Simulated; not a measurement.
Total energies of BCl2(NCO) (BCNCl₂O) from the program at PBE-D4/def2-TZVPD, gas phase (1 Eh = 27.2114 eV = 2625.5 kJ/mol). The reference geometry is relaxed at r2SCAN-D4/def2-SVP.

```tsv
atom	x (Å)	y (Å)	z (Å)
B1	-0.6821	-0.1822	0.7086
Cl2	-1.6267	-1.6626	0.6355
Cl3	-0.9559	0.9526	2.0220
N4	0.2809	0.0917	-0.2718
C5	1.0951	0.2975	-1.1308
O6	1.8887	0.5030	-1.9636
```

| state | geometry | energy (Eh) |
| --- | --- | --- |
| charge 0 singlet | reference | -1112.98583 |
| charge -1 doublet | reference | -1112.99618 |
| free B atom (doublet) | – | -24.61015 |
| free Cl atom (doublet) | – | -459.95933 |
| free N atom (quartet) | – | -54.53224 |
| free C atom (triplet) | – | -37.79605 |
| free O atom (triplet) | – | -75.01069 |

Q: Work out the vertical electron affinity, to the doublet.

A: E(charge 0 singlet) − E(charge -1 doublet) = -1112.98583 − (-1112.99618) = 0.01035 Eh = 0.28 eV.

Q: What is the binding energy per atom against free atoms?

A: Atoms: 1 × (-24.61015) + 2 × (-459.95933) + 1 × (-54.53224) + 1 × (-37.79605) + 1 × (-75.01069) = -1111.86779 Eh. Binding: -1111.86779 − (-1112.98583) = 1.11804 Eh = 30.42 eV, or 5.07 eV for each of 6 atoms (no zero-point energy, no counterpoise term).

At PBE-D4/def2-TZVPD the highest occupied level of the charge -1 doublet lies above zero (up to 2.43 eV). By energy differences its removal costs 0.28 eV (vertical, to the charge 0 singlet, at PBE-D4/def2-TZVPD); a positive level beside a positive removal energy at the same level points to self-interaction error.

Of two timed runs behind this (PBE-D4/def2-TZVPD single point; inputs of 6 atoms), the shorter took 2.2 s of wall time and the longer 4.6 s, on 4 threads of Arm Neoverse V2. Launch command: `dft run in.yaml --threads 4 --pin off --events-out ev --progress --plain --max-ram 3916MiB`. The hosts were shared with other jobs. The program was a development build.
